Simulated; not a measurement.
PBE against B3LYP (VWN5) for H7Si3 (SMILES [SiH2][SiH2][SiH3]), multiplicity 2. Each level is taken at its own relaxed geometries (where no basis is named, def2-TZVP; DFT functionals carry a dispersion term only where D3 is named).

The structure compared is the lowest at B3LYP (VWN5) among those that both levels reach and that pass the checks made (modes over 15 cm⁻¹, clear bonding, no singlet with degenerate open orbitals and, where defined, T1 under 0.022 for singlets or 0.03 for open shells and <S²> within 0.1 of the pure value). Its geometry at B3LYP (VWN5):

```xyz
10

Si     2.0903     0.5797     0.1275
Si     0.2482    -0.7858    -0.3374
Si    -1.7438     0.1802     0.4575
H      3.4026     0.0188    -0.2891
H      1.9584     1.9680    -0.3869
H      0.1154    -1.0475    -1.7982
H      0.4663    -2.0943     0.3328
H     -2.9028    -0.6958     0.1543
H     -1.9664     1.4985    -0.1864
H     -1.6681     0.3781     1.9260
```
Charge 0, spin multiplicity 2.

| quantity | PBE | B3LYP (VWN5) | PBE − B3LYP (VWN5) |
|---|---|---|---|
| mean Si–H bond (Å) | 1.499 | 1.486 | +0.013 |
| mean Si–Si bond (Å) | 2.342 | 2.346 | -0.004 |
| highest mode (cm⁻¹) | 2169 | 2224 | -54 |
| harmonic zero-point energy (kcal/mol) | 34.41 | 35.63 | -1.22 |

The ab initio and DFT runs are unrestricted. Only some starts were tried; other isomers or loose complexes may lie lower. Modes are matched by rank, not by symmetry. 

B3LYP (VWN5) is itself an approximate functional, so these are differences between two approximations. Differences are taken before rounding.
Like structures have the same bonds, angles within 12° and torsions within 30°; open shells and d-metal species must also agree within 0.045 Å and 12 % in the top mode, and such a diatomic may not be both longer by over 0.015 Å and stiffer by over 3 % at one level, to screen out the grossest mismatches of electronic state.
Bonds are judged by distance (1.2 times the sum of covalent radii, 1.32 for bridging hydrogen, 1.5 where pieces are held stiffly; atoms across a flat four-ring of two O, N, S or halogen bridges, and doubly bridged s-block atoms, are not joined).
